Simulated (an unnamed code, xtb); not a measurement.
One start, two levels: Ga(Me)2 (intended: SMILES [CH3][Ga][CH3]), torsions set: C2-Ga1-C6-H7 = 0 deg, C6-Ga1-C2-H3 = 90 deg.

```xyz
9

Ga     0.3336     1.0668     0.0788
C     -0.6227     0.3190    -1.7109
H     -1.7078     0.4345    -1.6663
H     -0.3951    -0.7339    -1.8794
H     -0.2440     0.8978    -2.5569
C      0.6304    -0.3095     1.7181
H      0.2368    -1.2898     1.4346
H      0.0842     0.0393     2.5988
H      1.6844    -0.4241     1.9833
```
Charge 0, spin multiplicity 2.

With GFN2-xTB in xtb the first stationary point (minimum) lies 1.53 kJ/mol below the start; the intended bonds are there; the structure is very nearly C2v.

Question: What does PBE0/def2-TZVP, unrestricted as run in the unnamed code give from the same start?

Answer: The same connectivity: the first stationary point (minimum) lies 26.89 kJ/mol below the start; the intended bonds are there; the structure is very nearly C2v.
Bond lengths (Å): Ga1–C2 1.999, Ga1–C6 1.999, C2–H3 1.095, C2–H4 1.095, C2–H5 1.089, C6–H7 1.095, C6–H8 1.095, C6–H9 1.089; angles (°): C2–Ga1–C6 118.6, Ga1–C2–H3 109.0, Ga1–C2–H4 108.8, Ga1–C2–H5 113.1, H3–C2–H4 107.9, H3–C2–H5 109.1, H4–C2–H5 109.0, Ga1–C6–H7 108.9, Ga1–C6–H8 108.8, Ga1–C6–H9 113.1, H7–C6–H8 107.9, H7–C6–H9 109.1, H8–C6–H9 109.0. GFN2-xTB: This xTB method has no spin polarisation; the multiplicity only sets the occupations.
PBE0: <S²> = 0.75. Bonds are judged by distance (1.2 times the sum of covalent radii, 1.32 for bridging hydrogen, 1.5 where pieces are held stiffly; atoms across a flat four-ring of two O, N, S or halogen bridges, and doubly bridged s-block atoms, are not joined).
